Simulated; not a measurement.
## Abstraction of F: SbHF2 + C2H7Si → SbHF + C2H7FSi

Gas-phase species: SbHF2 `[F][SbH][F]`, singlet; C2H7Si `CC[SiH2]`, doublet; SbHF `[F][SbH]`, doublet; C2H7FSi `CC[SiH2]F`, singlet. A radical takes F: the energy is the difference in strength between the Sb–F bond broken and the Si–F bond made.

Shapes, held fixed at every level: PBE0-D4/def2-TZVP. Flexible molecules stand in one conformer, not always the lowest. Programs: an electronic-structure code. The zero-point and thermal change to 298 K, harmonic and unscaled (PBE0-D4/def2-TZVP), is +3.6 kJ/mol.

```json
{"level": "MP2/def2-SVP", "kind": "perturbation theory", "ΔH(298 K) (kJ/mol)": "-191.1", "less CCSD(T)/def2-SVP": "+0.2"}
{"level": "MP2/def2-TZVPP", "kind": "perturbation theory", "ΔH(298 K) (kJ/mol)": "-193.6", "less CCSD(T)/def2-SVP": "-2.3"}
{"level": "HF/def2-TZVPP", "kind": "Hartree–Fock", "ΔH(298 K) (kJ/mol)": "-207.0", "less CCSD(T)/def2-SVP": "-15.7"}
{"level": "SPW92/def2-TZVPP", "kind": "LDA", "ΔH(298 K) (kJ/mol)": "-170.0", "less CCSD(T)/def2-SVP": "+21.3"}
{"level": "B3LYP-D4/def2-TZVPP", "kind": "global hybrid", "ΔH(298 K) (kJ/mol)": "-180.5", "less CCSD(T)/def2-SVP": "+10.8"}
{"level": "PBE0-D4/def2-TZVPP", "kind": "global hybrid", "ΔH(298 K) (kJ/mol)": "-177.1", "less CCSD(T)/def2-SVP": "+14.2"}
{"level": "CCSD(T)/def2-SVP", "kind": "coupled cluster or CI", "ΔH(298 K) (kJ/mol)": "-191.3", "less CCSD(T)/def2-SVP": "0.0"}
```

The highest level, CCSD(T)/def2-SVP, gives ΔH(298 K) = -191.3 kJ/mol; the levels span -207.0 to -170.0. The column of differences is taken from that level and isn't an error. No measured value is set beside it here. Open shells run unrestricted. For atoms past krypton def2 sets carry core potentials with scalar relativity. Outer-core shells of Sb are correlated, in sets that cover them unevenly.

Run times: 19 timed runs behind this (inputs of 3 to 11 atoms) took 0.96 s to 1.7 min of wall time each (median 4.6 s), on 2 threads of AMD EPYC 7R13 (where recorded), plus one NVIDIA H100 GPU for 2 of the runs. Of these: PBE0-D4/def2-TZVPP single point (3 runs, 4 to 11 atoms), 2.4 to 3.9 s each on 2 threads; PBE0-D4/def2-TZVP vibrational analysis (4 runs, 3 to 11 atoms), 9.1 s to 1.7 min each on 2 threads, plus one NVIDIA H100 GPU for one of the runs. This isn't a like-for-like benchmark. Some hosts and some GPUs were shared, and the program was a development build.
